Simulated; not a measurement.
# Molecular dynamics of Li

Input:

```yaml
crystal:
  lattice:
    - [7.312873, 0.0, 0.0]
    - [0.0, 7.312873, 0.0]
    - [0.0, 0.0, 7.312873]
  atoms:
    - { symbol: Li, position: [0.0, 0.0, 0.0] }
    - { symbol: Li, position: [0.5, 0.0, 0.0] }
    - { symbol: Li, position: [0.0, 0.5, 0.0] }
    - { symbol: Li, position: [0.0, 0.0, 0.5] }
    - { symbol: Li, position: [0.25, 0.25, 0.25] }
    - { symbol: Li, position: [0.5, 0.5, 0.0] }
    - { symbol: Li, position: [0.5, 0.0, 0.5] }
    - { symbol: Li, position: [0.75, 0.25, 0.25] }
    - { symbol: Li, position: [0.0, 0.5, 0.5] }
    - { symbol: Li, position: [0.25, 0.75, 0.25] }
    - { symbol: Li, position: [0.25, 0.25, 0.75] }
    - { symbol: Li, position: [0.5, 0.5, 0.5] }
    - { symbol: Li, position: [0.75, 0.75, 0.25] }
    - { symbol: Li, position: [0.75, 0.25, 0.75] }
    - { symbol: Li, position: [0.25, 0.75, 0.75] }
    - { symbol: Li, position: [0.75, 0.75, 0.75] }
basis:
  ecutwfc: 420.0
kpoints:
  mp_grid: { grid: [2, 2, 2] }
hamiltonian:
  xc: pbe
scf:
  occupations: { method: fermi_dirac, width: 0.11 }
  lower_state_search: "off"
md:
  timestep: 1.5
  n_steps: 530
  ensemble: nvt_langevin
  temperature: 300.0
  initial_velocities: maxwell_boltzmann
  seed: 942060
  friction: 0.02
  temperature_schedule: [{ n_steps: 530, end_temperature: 1300.0 }]
```

Launched with:

```bash
$ dft run input.yaml --threads 1 --pin off --max-ram 3072MiB --backend cpu --events-out ev --progress --plain --runs-dir out
```

It starts from a structure without forces on its atoms.

Output, in part (step lines):

```
md step     0: t =     0.00 fs  T =   281.3 K (target 300.0 K)  F+E_penalty+E_count = -3274.41195892 eV  E_kin = 0.581670 eV  (6 SCF iters)
md step     1: t =     1.50 fs  T =   263.4 K (target 300.9 K)  F+E_penalty+E_count = -3274.41049427 eV  E_kin = 0.544802 eV  (7 SCF iters)
md step     2: t =     3.00 fs  T =   235.1 K (target 302.8 K)  F+E_penalty+E_count = -3274.40646934 eV  E_kin = 0.486175 eV  (6 SCF iters)
md step     3: t =     4.50 fs  T =   219.0 K (target 304.7 K)  F+E_penalty+E_count = -3274.40027076 eV  E_kin = 0.452828 eV  (6 SCF iters)
md step     4: t =     6.00 fs  T =   234.2 K (target 306.6 K)  F+E_penalty+E_count = -3274.39173627 eV  E_kin = 0.484422 eV  (6 SCF iters)
md step     5: t =     7.50 fs  T =   235.0 K (target 308.5 K)  F+E_penalty+E_count = -3274.38068092 eV  E_kin = 0.486073 eV  (5 SCF iters)
md step     6: t =     9.00 fs  T =   257.6 K (target 310.4 K)  F+E_penalty+E_count = -3274.36681580 eV  E_kin = 0.532680 eV  (5 SCF iters)
md step     7: t =    10.50 fs  T =   242.5 K (target 312.3 K)  F+E_penalty+E_count = -3274.35009991 eV  E_kin = 0.501497 eV  (5 SCF iters)
[... lines left out ...]
md step   529: t =   793.50 fs  T =  1310.8 K (target 1297.2 K)  F+E_penalty+E_count = -3271.79518444 eV  E_kin = 2.710944 eV  (5 SCF iters)
md step   530: t =   795.00 fs  T =  1403.5 K (target 1299.1 K)  F+E_penalty+E_count = -3271.79506220 eV  E_kin = 2.902687 eV  (6 SCF iters)
```

The steps, from the saved trajectory:

```tsv
time (fs)	T (K)	potential energy less start (eV)
0.0	281	0.000
25.5	265	0.281
51.0	333	0.511
76.5	221	0.652
102.0	395	0.596
127.5	485	0.654
153.0	352	0.847
178.5	417	0.912
204.0	330	1.123
229.5	553	0.921
255.0	576	1.345
280.5	817	0.880
306.0	409	1.128
331.5	542	1.236
357.0	573	1.188
382.5	469	1.069
408.0	861	1.143
433.5	816	1.830
459.0	1128	1.498
484.5	775	1.933
510.0	858	1.960
535.5	895	1.959
561.0	771	2.448
586.5	736	1.965
612.0	1074	1.427
637.5	1128	1.699
663.0	822	1.591
688.5	1092	1.484
714.0	1076	2.089
739.5	955	2.741
765.0	1613	2.739
790.5	1285	2.645
```

All steps were run. The schedule's set-point averaged 1050 K over the second half and the system 959 K. A run of 0.8 ps of so small a system gives no equilibrium averages. Limits of this set-up: coarse k mesh.

Mean squared displacements from the first frame to the last, about the centre of mass: Li 1.17 Å².

Last frame:

```xyz
16
Lattice="7.3129 0.0000 0.0000 0.0000 7.3129 0.0000 0.0000 0.0000 7.3129" Properties=species:S:1:pos:R:3
Li -0.328 0.018 -1.084
Li 4.185 -0.271 -1.569
Li 0.905 2.812 -1.174
Li 0.560 0.874 2.015
Li 3.095 1.510 0.110
Li 4.781 4.596 -0.835
Li 4.212 0.092 2.893
Li 5.587 2.353 0.574
Li 1.192 3.420 2.473
Li 2.052 6.104 1.593
Li 2.626 1.792 4.884
Li 3.591 4.446 3.405
Li 6.443 5.152 1.106
Li 5.386 2.772 4.382
Li 1.707 5.453 6.475
Li 7.861 5.876 3.888
```

Run time: 26 min on 1 thread of AMD EPYC 7B13 (Zen 3), on a shared host, peak memory 0.63 GiB.
